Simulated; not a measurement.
Born–Oppenheimer molecular dynamics of C3H8OSi (13 atoms, charge 0, multiplicity 1). It starts from a relaxed structure.

These are results of UKS LDA/STO-3G, not measurements.

```json
{
 "ensemble": "NVT, Langevin thermostat",
 "time step": "1 fs",
 "steps asked": "400",
 "set temperature": "2000 K",
 "friction": "0.001 /fs",
 "temperature schedule": "100 steps to 2000 K, then 300 steps to 4000 K",
 "seed": "935945"
}
```

First frame:

```xyz
13
Properties=species:S:1:pos:R:3
C -1.864 0.357 0.307
Si -0.105 -0.218 0.435
O 0.104 -1.095 1.883
C 0.873 -0.575 -1.075
C 1.252 0.755 -0.324
H -2.129 1.020 1.143
H -2.562 -0.492 0.314
H -2.011 0.913 -0.629
H 1.097 -1.359 1.850
H 0.426 -0.450 -2.067
H 1.652 -1.346 -1.077
H 1.034 1.684 -0.863
H 2.255 0.771 0.117
```

Q: What does the run give?

A: All steps were run.

| Item | Value |
| --- | --- |
| steps done | 400 |
| time covered | 400 fs |
| mean temperature over the second half | 1268 K |
| spread of the potential energy over the second half | 19.1 meV per atom |
| mean potential energy of the second half above the start | 125.0 meV per atom |

The schedule's set-point averaged 3333 K over the second half and the system 1268 K, so it lags behind the ramp. A run of 0.4 ps of so small a system gives no equilibrium averages. Limits of this set-up: minimal basis.

Q: What happens to the structure?

A: The same pairs are bonded in the first frame and the last. Pairs count as bonded within 1.25 times the sum of covalent radii (0.12 Å more for H–H). The details hang on the random start.

Q: How do temperature and energy run in time?

A: 
| time (fs) | T (K) | potential energy less start (eV) |
| --- | --- | --- |
| 0 | 1846 | 0.000 |
| 33 | 1191 | 1.403 |
| 66 | 1124 | 1.640 |
| 99 | 1175 | 1.479 |
| 132 | 965 | 1.619 |
| 165 | 1366 | 1.198 |
| 198 | 1242 | 1.540 |
| 231 | 1173 | 1.609 |
| 264 | 1371 | 1.357 |
| 297 | 1045 | 2.200 |
| 330 | 1420 | 1.413 |
| 363 | 1433 | 1.419 |
| 396 | 1457 | 1.458 |

Run time: 16 min on 1 thread of Arm Neoverse V1 (shared host), peak memory 0.1 GiB.
